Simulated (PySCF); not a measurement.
**Finite-field polarisability of Ne⁺ (neon, charge +1)**

[He] 2s2 2p5, 2P determinant. All numbers are calculated (PySCF 2.14, no relativity, point nucleus, in aug-cc-pVQZ (6s5p4d3f2g, 80 functions)). Frozen: 1s2. Energy changes in a uniform field (μhartree):

| axis | F (au) | HF | MP2 | CCSD | CCSD(T) |
| --- | --- | --- | --- | --- | --- |
| x | 0.012 | -94.510 | -98.530 | -98.144 | -98.545 |
| x | 0.024 | -378.073 | -394.164 | -392.618 | -394.224 |
| y | 0.013 | -102.355 | -108.192 | -107.802 | -108.408 |
| y | 0.026 | -409.528 | -432.902 | -431.338 | -433.765 |

By symmetry the remaining axis equals y.

Derive α along x at CCSD(T) from the two fields.

With ΔE = −αF²/2 − γF⁴/24, α = −(16 ΔE(F) − ΔE(2F))/(6F²) = 1.369 bohr³.

And the mean polarisability at each level?

The components xx, yy, zz at CCSD(T) are 1.369, 1.283, 1.283, the third axis being equal by symmetry to one of the two computed. Means: HF 1.245, MP2 1.310, CCSD 1.305, CCSD(T) 1.311 bohr³.
